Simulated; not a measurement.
`CO[SiH](Cl)C#N` + H₂ → `N#C[SiH2]Cl` + CH₃OH at 700 K and 1 bar (hydrogenolysis of the Si–O bond).

Program: an electronic-structure code. Geometries: PBE0-D4/def2-TZVP. ΔE: electronic, gas phase. CCSD(T)/CBS adds triple-zeta CCSD(T) − MP2 to the extrapolated MP2 energy (def2 sets, frozen cores). This one scheme is used for every species. Each species was taken in one conformer, which may not be the lowest.

```json
{"species": "`CO[SiH](Cl)C#N`", "CCSD(T)/CBS energy (Eh)": "-957.32533", "H − E (kJ/mol)": "244.2", "S (J/(mol·K))": "494.4"}
{"species": "H₂", "CCSD(T)/CBS energy (Eh)": "-1.17544", "H − E (kJ/mol)": "46.8", "S (J/(mol·K))": "155.3"}
{"species": "`N#C[SiH2]Cl`", "CCSD(T)/CBS energy (Eh)": "-842.84721", "H − E (kJ/mol)": "124.5", "S (J/(mol·K))": "384.7"}
{"species": "CH₃OH", "CCSD(T)/CBS energy (Eh)": "-115.61712", "H − E (kJ/mol)": "170.8", "S (J/(mol·K))": "288.5"}
```

H − E and S are ideal-gas, rigid-rotor, harmonic terms from PBE0-D4/def2-TZVP, for one conformer and one mirror image of each species. For small species the MP2-based limit differs from directly extrapolated CCSD(T) by up to some mEh (0.8 for H₂); such offsets cancel only in part. 1 Eh = 2625.50 kJ/mol, R = 8.31446 J/(mol·K).

Task: By hand: ΔE, ΔH, ΔS and ΔG.

Result: ΔE = (-842.84721) + (-115.61712) − (-957.32533) − (-1.17544) = 0.03644 Eh = 95.7 kJ/mol. Δ(H − E) = 124.5 + 170.8 − 244.2 − 46.8 = 4.3, so ΔH = 100.0 kJ/mol. ΔS = 384.7 + 288.5 − 494.4 − 155.3 = 23.5 J/(mol·K). ΔG = 100.0 − 700 × (23.5)/1000 = 83.5 kJ/mol.

Task: By hand: the equilibrium constant, and the temperature at which ΔG would vanish if ΔH and ΔS stayed fixed.

Result: log₁₀ K = −ΔG/(RT ln 10) = -6.2. ΔG = 0 at ΔH/ΔS = 4255 K, far beyond where these terms or the molecules hold.

ΔH outweighs TΔS. A doubt of 5 kJ/mol in ΔE shifts log₁₀ K by 0.4 here. Other conformers and mirror images would add mixing entropy, several J/(mol·K) or more a flexible species. These are equilibria of isolated gas molecules and say nothing of rates. Largest T1 diagnostic: 0.012 (customary marks: 0.02 for closed shells, 0.045 for open ones).

Wall-clock times of runs on species here (2 to 10 atoms): PBE0-D4/def2-TZVP relaxation (4 runs), 0.15 to 60 s each; PBE0-D4/def2-TZVP vibrational analysis (4 runs), 0.15 s to 3 min each. They ran on 2 to 4 threads of Arm Neoverse V1 (where recorded). Some hosts were shared, so the times are rough. The program was a development build.
